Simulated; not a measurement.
The numbers below are computed, except where a source is named.
Fm I, configuration [Rn] 5f12 7s2 (the NIST ground configuration). Code: a radial shooting solver on a logarithmic mesh with Libxc functionals. Model: Dirac Kohn-Sham, BLYP, spin-unpolarised, spherical densities, point nucleus; open shells fill j = l - 1/2 first. Some entries of the table are withheld. Estimate them.

| orbital | occ. | eigenvalue (eV) | <1/r> (bohr^-1) | r(max) (bohr) |
|---|---|---|---|---|
| 1s1/2 | 2 | -142577.9 | 145.0 | 0.006885 |
| 2s1/2 | 2 | -27507.39 | 37.36 | 0.04243 |
| 2p1/2 | 2 | -26576.54 | 37.16 | 0.02950 |
| 2p3/2 | 4 | -20718.80 | 25.12 | 0.03955 |
| 3s1/2 | 2 | -7119.865 | 13.41 | 0.1205 |
| 3p1/2 | 2 | -6700.089 | 13.27 | 0.1110 |
| 3p3/2 | 4 | -5320.786 | 10.07 | 0.1307 |
| 3d3/2 | 4 | -4685.371 | (1) | 0.09983 |
| 3d5/2 | 6 | -4420.926 | (2) | 0.1049 |
| 4s1/2 | 2 | -1896.695 | 5.744 | 0.2672 |
| 4p1/2 | 2 | -1703.700 | 5.619 | 0.2626 |
| 4p3/2 | 4 | -1329.253 | 4.523 | 0.2999 |
| 4d3/2 | 4 | -1031.636 | 4.351 | 0.2864 |
| 4d5/2 | 6 | -965.3182 | 4.146 | 0.2967 |
| 4f5/2 | 6 | (3) | 3.908 | 0.2476 |
| 4f7/2 | 8 | (4) | 3.831 | 0.2520 |
| 5s1/2 | 2 | -434.5265 | 2.606 | 0.5435 |
| 5p1/2 | 2 | (5) | 2.488 | 0.5549 |
| 5p3/2 | 4 | (6) | 2.067 | 0.6292 |
| 5d3/2 | 4 | -143.9627 | 1.847 | 0.6659 |
| 5d5/2 | 6 | -129.6537 | 1.764 | 0.6891 |
| 6s1/2 | 2 | -59.4354 | 1.077 | 1.141 |
| 6p1/2 | 2 | -36.0767 | 0.9498 | 1.238 |
| 6p3/2 | 4 | -21.4793 | 0.7593 | 1.463 |
| 5f5/2 | 6 | -5.5824 | 1.226 | 0.8181 |
| 7s1/2 | 2 | -3.9882 | 0.3268 | 3.173 |
| 5f7/2 | 6 | -3.6342 | 1.180 | 0.8361 |
| 7p1/2 | 0 | -1.2039 | 0.2273 | 4.322 |
| 6d3/2 | 0 | -0.6699 | 0.3587 | 2.306 |

Answer. 
(1) 3d3/2 <1/r> (bohr^-1): 9.977
(2) 3d5/2 <1/r> (bohr^-1): 9.396
(3) 4f5/2 eigenvalue (eV): -573.0685
(4) 4f7/2 eigenvalue (eV): -554.6503
(5) 5p1/2 eigenvalue (eV): -355.2329
(6) 5p3/2 eigenvalue (eV): -258.1720

The calculation behind this took 0.35 s of wall time on one thread (processor not recorded).
